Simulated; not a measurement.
At III, configuration [Hg] 6p3 (the NIST ground configuration). Calculated with a radial shooting solver on a logarithmic mesh with Libxc functionals: non-relativistic Kohn-Sham, exchange-only LDA, spin-polarised, spherical densities, point nucleus; open shells are filled with parallel spins first (spin-orbit coupling, left out, can overturn this in heavy ions); relativity is left out, which matters for an element this heavy. Some entries of the table are withheld. Estimate them.

orbital  occ.  eigenvalue (eV)  <1/r> (bohr^-1)  r(max) (bohr)
1s up       1        -85116.31            84.40        0.01182
1s down     1        -85116.25            84.40        0.01182
2s up       1        -14487.72            19.94        0.06412
2s down     1        -14487.69            19.94        0.06412
2p up       3        -13976.81            19.99        0.04965
2p down     3        -13976.76            19.99        0.04965
3s up       1        -3527.752            7.783         0.1743
3s down     1        -3527.712            7.783         0.1743
3p up       3        -3281.732            7.746         0.1636
3p down     3        -3281.687            7.746         0.1636
3d up       5        -2820.881            7.689         0.1279
3d down     5        -2820.840            7.689         0.1279
4s up       1        -827.8611            3.458         0.3847
4s down     1        -827.7877            3.458         0.3847
4p up       3        -718.1685            3.377         0.3824
4p down     3        -718.0911            3.377         0.3824
4d up       5        -514.5494            3.211         0.3719
4d down     5        -514.4690            3.211         0.3719
4f up       7        -236.1483            2.927         0.3229
4f down     7        -236.0641            2.928         0.3229
5s up       1        -165.3510            1.524         0.8201
5s down     1        -165.1320            1.525         0.8201
5p up       3        -126.5590            1.424         0.8559
5p down     3        -126.3016            1.425         0.8559
5d up       5              (1)            1.182         0.9605
5d down     5              (2)            1.190         0.9593
6s up       1         -31.9691           0.6016          1.904
6s down     1         -29.3534           0.6113          1.875
6p up       3         -22.8644           0.5203            (3)
6p down     0         -20.0652           0.5226            (4)

Answer. 
(1) 5d up eigenvalue (eV): -61.7905
(2) 5d down eigenvalue (eV): -61.2891
(3) 6p up r(max) (bohr): 2.151
(4) 6p down r(max) (bohr): 2.124

Time and hardware: the calculation behind this took 0.42 s of wall time on one thread (processor not recorded).
